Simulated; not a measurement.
Candidate structures and what became of them. NbH5. Multiplicity 1 throughout.

Method: CCSD(T)/def2-TZVP with def2 ECPs, restricted, no frozen orbitals.

```json
[
 {"": "A", "start": "square pyramidal", "first stationary point": "minimum", "final structure": "same bonds, five-coordinate with largest angles of 122° and 122°", "point group": "C4v", "ΔE (kcal/mol)": "0.0"},
 {"": "B", "start": "pentagonal planar", "first stationary point": "saddle of order 3 (D5h; pentagonal planar; against the end: H–Nb 1.79 against 1.74/1.78 Å; sorted bond angles differing by up to 47°)", "final structure": "same bonds, five-coordinate with largest angles of 122° and 122°", "point group": "C4v", "ΔE (kcal/mol)": "0.0"},
 {"": "C", "start": "trigonal bipyramidal", "first stationary point": "first-order saddle (C2v; five-coordinate with largest angles of 122° and 120°; against the end: sorted bond angles differing by up to 28°)", "final structure": "same bonds, five-coordinate with largest angles of 122° and 122°", "point group": "C4v", "ΔE (kcal/mol)": "0.0"}
]
```

A symmetric start tends to keep its symmetry and may stop on a saddle point; such points were followed down their imaginary modes. ΔE is the electronic energy of the final structure above the lowest one found. Bonds are judged by distance (1.2 times the sum of covalent radii, 1.32 for bridging hydrogen, 1.5 where pieces are held stiffly; atoms across a flat four-ring of two O, N, S or halogen bridges, and doubly bridged s-block atoms, are not joined). A few starts can't show that the lowest structure is among them.
Frozen orbitals beyond the core potentials: 0.
